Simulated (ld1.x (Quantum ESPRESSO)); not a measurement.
Cutoff test, Ra, TM

- Element: Ra (Z = 88)
- Generator: ld1.x (Quantum ESPRESSO) 7.5
- Type: norm-conserving Troullier–Martins (Kleinman–Bylander form)
- Functional: PBE
- Relativity: fully relativistic
- Frozen core: [Xe] 4f14 5d10 6s2
- Valence charge: 8
- Reference configuration: 6p6 6d1 7s1 7p0
- Partial waves: 6p (bound): rc 3.25 bohr; 6d (bound): rc 4.20 bohr; 7s (bound): rc 3.75 bohr
- Local potential: the s channel
- Core correction: a·sin(br)/r model core inside 1.60 bohr

Open shells are filled in proportion to 2j + 1 (rel_dist='average').

The pseudo-atom Hamiltonian at the reference potential is diagonalised in spherical Bessel functions j_l(qr) that vanish at 20 bohr, with q² up to the cutoff. All-electron valence levels (Ry): 6p1/2 -1.4913, 7p1/2 -0.0904, 6p3/2 -1.0812, 7p3/2 -0.0662, 6d3/2 -0.0926, 6d5/2 -0.0770, 7s -0.2296.

Q: How do the lowest levels (Ry) of each channel move with the cutoff, and are there ghosts?

A:

```tsv
cutoff (Ry)	p1/2 #1	p1/2 #2	p3/2 #1	p3/2 #2	p3/2 #3	d3/2 #1	d3/2 #2	d5/2 #1	s #1	s #2	f #1	f #2	Σ f·Δε (mRy)
8	-1.4875	-0.0718	-1.0796	-0.0578	0.0553	-0.0925	0.0393	-0.0769	-0.2295	-0.0055	0.0744	0.1856	14.5
10	-1.4909	-0.0718	-1.0800	-0.0578	0.0552	-0.0926	0.0393	-0.0769	-0.2295	-0.0055	0.0744	0.1856	6.0
12	-1.4910	-0.0718	-1.0808	-0.0578	0.0552	-0.0926	0.0393	-0.0769	-0.2296	-0.0055	0.0744	0.1856	2.6
15	-1.4912	-0.0718	-1.0812	-0.0578	0.0552	-0.0926	0.0393	-0.0769	-0.2296	-0.0055	0.0744	0.1856	0.4
18	-1.4913	-0.0718	-1.0812	-0.0578	0.0552	-0.0926	0.0393	-0.0769	-0.2296	-0.0055	0.0744	0.1856	0.1
21	-1.4913	-0.0718	-1.0812	-0.0578	0.0552	-0.0926	0.0393	-0.0769	-0.2296	-0.0055	0.0744	0.1856	0.1
400	-1.4913	-0.0718	-1.0812	-0.0578	0.0552	-0.0926	0.0393	-0.0769	-0.2296	-0.0055	0.0744	0.1856	0.0
```

Result: no extra level below or beside the all-electron valence levels (p1/2, p3/2, d3/2, d5/2, s, f tested); 10 mRy is reached at 10 Ry and 1 mRy at 15 Ry.

Its largest configuration-test error is -398 meV.

Run time: the run behind this took 3.7 s of wall time on one thread (processor not recorded).
